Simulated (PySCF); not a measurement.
# How methods differ on the ionisation energy of Th⁷⁸⁺

Th⁷⁸⁺ [Ne] 3s2 → Th⁷⁹⁺ [Ne] 3s1 [3s1/2^1, M_J = 1/2], as a difference of total energies. Calculation: PySCF 2.14, in an uncontracted even-tempered set (17 s from 31 bohr⁻², ratio 2.4; 14 p from 41 bohr⁻², ratio 2.4; 4 d from 130 bohr⁻², ratio 2.6; 4 f from 200 bohr⁻², ratio 2.6); the two-component X2C-1e Hamiltonian. Correlated levels: 1s2 frozen; the 44 highest virtual spinors dropped. "Screened" scales the spin-orbit matrix elements by Boettger's factors to mimic the two-electron term; Breit and QED terms are absent.

```json
{"method": "GHF (spin-free)", "ionisation energy (eV)": "11356.2"}
{"method": "GMP2 (spin-free)", "ionisation energy (eV)": "11359.3"}
{"method": "GHF (screened spin-orbit)", "ionisation energy (eV)": "11353.9"}
{"method": "GMP2 (screened spin-orbit)", "ionisation energy (eV)": "11357.9"}
```

Question: How much does correlation contribute at GMP2 (screened spin-orbit)?

Answer: 11357.9 − (11353.9) = 4.0 eV, measured against GHF (screened spin-orbit).

Breit and QED terms and the two-electron picture change are absent.

For comparison: 11340 ± 120 eV (theoretical estimate listed by NIST; NIST Atomic Spectra Database, ionization energies).
